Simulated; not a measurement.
`CC(Cl)BN` + H₂ → `BC(C)Cl` + NH₃ at 700 K and 1 bar (hydrogenolysis of a B–N bond).

Computed with an electronic-structure code on PBE0-D4/def2-TZVP structures; ΔE is electronic, products minus reactants. CCSD(T)/CBS adds triple-zeta CCSD(T) − MP2 to the extrapolated MP2 energy (def2 sets, frozen cores). This one scheme is used for every species. One conformer a species, not always the lowest. Close contacts that the SMILES don't draw, and that count in the energies: Cl···B 2.13 Å in `BC(C)Cl`.

```tsv
species	CCSD(T)/CBS energy (Eh)	H − E (kJ/mol)	S (J/(mol·K))
`CC(Cl)BN`	-619.64868	333.7	455.2
H₂	-1.17544	46.8	155.3
`BC(C)Cl`	-564.27298	267.9	398.7
NH₃	-56.50880	116.9	226.5
```

H − E and S are ideal-gas, rigid-rotor, harmonic terms from PBE0-D4/def2-TZVP, for one conformer and one mirror image of each species. For small species the MP2-based limit differs from directly extrapolated CCSD(T) by up to some mEh (0.8 for H₂); such offsets cancel only in part. 1 Eh = 2625.50 kJ/mol, R = 8.31446 J/(mol·K).

Question: By hand: ΔE, ΔH, ΔS and ΔG.

Answer: ΔE = (-564.27298) + (-56.50880) − (-619.64868) − (-1.17544) = 0.04234 Eh = 111.2 kJ/mol. Δ(H − E) = 267.9 + 116.9 − 333.7 − 46.8 = 4.3, so ΔH = 115.5 kJ/mol. ΔS = 398.7 + 226.5 − 455.2 − 155.3 = 14.7 J/(mol·K). ΔG = 115.5 − 700 × (14.7)/1000 = 105.2 kJ/mol.

Question: By hand: the equilibrium constant, and the temperature at which ΔG would vanish if ΔH and ΔS stayed fixed.

Answer: log₁₀ K = −ΔG/(RT ln 10) = -7.8. ΔG = 0 at ΔH/ΔS = 7857 K, far beyond where these terms or the molecules hold.

The number of gas molecules stays the same, so ΔS is small and ΔH decides. A doubt of 5 kJ/mol in ΔE shifts log₁₀ K by 0.4 here. Other conformers and mirror images would add mixing entropy, several J/(mol·K) or more a flexible species. These are equilibria of isolated gas molecules and say nothing of rates. Largest T1 diagnostic: 0.011 (customary marks: 0.02 for closed shells, 0.045 for open ones).

Wall times of runs on species here (2 to 12 atoms): PBE0-D4/def2-TZVP relaxation (4 runs), 0.15 to 56 s each; PBE0-D4/def2-TZVP vibrational analysis (4 runs), 0.15 s to 4.3 min each. They ran on 2 to 4 threads of various AMD EPYC and Arm Neoverse processors (where recorded). Some hosts were shared, so the times are rough. The program was a development build.
